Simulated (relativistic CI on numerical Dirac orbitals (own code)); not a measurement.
Electric-dipole lines of Fr80+

Calculated at this level of theory: Dirac-Coulomb-Breit CI, KLI orbitals optimised for each configuration, QED by a radiative potential, unscaled Slater integrals (own radial code, finite nucleus).

CI space (outside the closed core 1s2): 2s2 2p3, 2s 2p4, 2p5, 2s2 2p2 3s, 2p4 3s, 2s2 2p2 3p, 2p4 3p, 2s2 2p2 3d, 2p4 3d, 2s 2p3 3s, 2s 2p3 3p, 2s 2p3 3d, 2s2 2p2 4s, 2s2 2p2 4p, 2s2 2p2 4d, 2s2 2p2 4f. Levels of other configurations are missing.

```csv
λ vac (Å),Lower,Upper,A (s⁻¹),log gf,S velocity/length
0.7567,2s2 2p3 2D°_5/2 [3],2s2 2p2 3d 2F_7/2 [128],2.94e+15,0.31,1.00
0.7586,2s2 2p3 2P°_3/2 [1],2s2 2p2 3d 2D_3/2 [49],3.37e+15,0.07,0.99
0.7589,2s2 2p3 2P°_3/2 [1],2s2 2p2 3d 2D_5/2 [48],3.78e+15,0.29,1.00
0.7593,2s 2p4 4P_5/2 [5],2s 2p3 3d 4P°_3/2 [162],3.58e+15,0.09,0.98
0.7596,2s 2p4 4P_5/2 [5],2s 2p3 3d 4D°_5/2 [160],3.33e+15,0.24,0.99
0.7599,2s 2p4 4P_5/2 [5],2s 2p3 3d 4F°_7/2 [157],2.72e+15,0.27,0.99
0.7602,2s 2p4 2P_3/2 [7],2s 2p3 3d 2F°_5/2 [172],3.60e+15,0.27,0.99
0.9121,2s2 2p3 2P°_3/2 [8],2s2 2p2 3d 2D_5/2 [145],2.17e+15,0.21,1.00
0.9138,2s 2p4 2D_5/2 [10],2s 2p3 3d 2F°_7/2 [192],3.02e+15,0.48,1.00
0.9149,2s2 2p3 4S°_3/2 [2],2s2 2p2 3d 2D_5/2 [55],2.82e+15,0.33,0.99
0.9152,2s2 2p3 2P°_3/2 [8],2s2 2p2 3d 2P_3/2 [142],3.85e+15,0.29,0.99
0.9153,2s2 2p3 2P°_3/2 [8],2s2 2p2 3d 2D_5/2 [141],3.54e+15,0.43,1.00
0.9158,2s2 2p3 2D°_5/2 [3],2s2 2p2 3d 2F_7/2 [56],4.59e+15,0.66,1.00
0.9160,2s2 2p3 4S°_3/2 [2],2s2 2p2 3d 2F_5/2 [54],1.75e+15,0.12,1.00
0.9162,2s2 2p3 4S°_3/2 [2],2s2 2p2 3d 2P_3/2 [53],1.92e+15,-0.02,0.99
0.9164,2s2 2p3 2D°_5/2 [3],2s2 2p2 3d 2D_5/2 [55],1.35e+15,0.01,0.99
0.9180,2s 2p4 2P_1/2 [11],2s 2p3 3d 2P°_3/2 [197],4.07e+15,0.31,0.99
0.9183,2s2 2p3 2P°_3/2 [1],2s2 2p2 3d 2D_5/2 [20],2.91e+15,0.34,1.00
0.9183,2s 2p4 2D_3/2 [12],2s 2p3 3d 2D°_5/2 [198],4.94e+15,0.57,1.00
0.9188,2s 2p4 4P_5/2 [5],2s 2p3 3d 4D°_7/2 [75],3.98e+15,0.61,1.00
0.9192,2s 2p4 4P_5/2 [5],2s 2p3 3d 4D°_5/2 [74],2.21e+15,0.22,0.99
0.9197,2s 2p4 2D_5/2 [10],2s 2p3 3d 2D°_5/2 [186],3.64e+15,0.44,0.99
0.9198,2s2 2p3 2P°_1/2 [4],2s2 2p2 3d 2D_3/2 [57],2.78e+15,0.15,0.99
0.9199,2s 2p4 4P_3/2 [9],2s 2p3 3d 4D°_3/2 [182],3.13e+15,0.20,0.99
0.9203,2s 2p4 4P_3/2 [9],2s 2p3 3d 4D°_5/2 [181],3.16e+15,0.38,1.00
0.9206,2s 2p4 2P_3/2 [7],2s 2p3 3d 2D°_5/2 [79],4.18e+15,0.50,1.00
0.9207,2s 2p4 2D_5/2 [10],2s 2p3 3d 2F°_7/2 [184],2.44e+15,0.39,1.00
2.6696,2s2 2p2 3d 2D_3/2 [19],2s2 2p2 4f 2F°_5/2 [86],6.02e+14,0.59,0.99
2.7806,2s2 2p2 3d 2D_5/2 [20],2s2 2p2 4f 2F°_7/2 [87],6.13e+14,0.75,0.99
3.4531,2s2 2p3 2P°_3/2 [1],2s 2p4 2P_3/2 [7],1.02e+14,-0.14,1.02
```

Terms are leading LS components. Brackets give the number of a level in order of energy, since labels repeat. The list gives strong lines, with weight on those to low levels, among the lowest 200 of 359 levels, so that lines to higher ones, which can be the strongest, are missing. Levels whose partners in the same complex of configurations lie outside the list can be far off, and so can their lines. Rates are taken at the computed energies, electric ones in the length gauge. A velocity-to-length ratio far from 1 marks an uncertain rate.

At this charge energies of transitions that change n are usually good to better than 1 %, and those within a shell (Δn = 0) to a few per cent.

LS names give the leading component of a level, which can be under half, so a name can repeat, a term be missing and a line seem to break the LS rules.

Run time: the calculation behind this needed 0.92 s of wall time on one thread (processor not recorded).
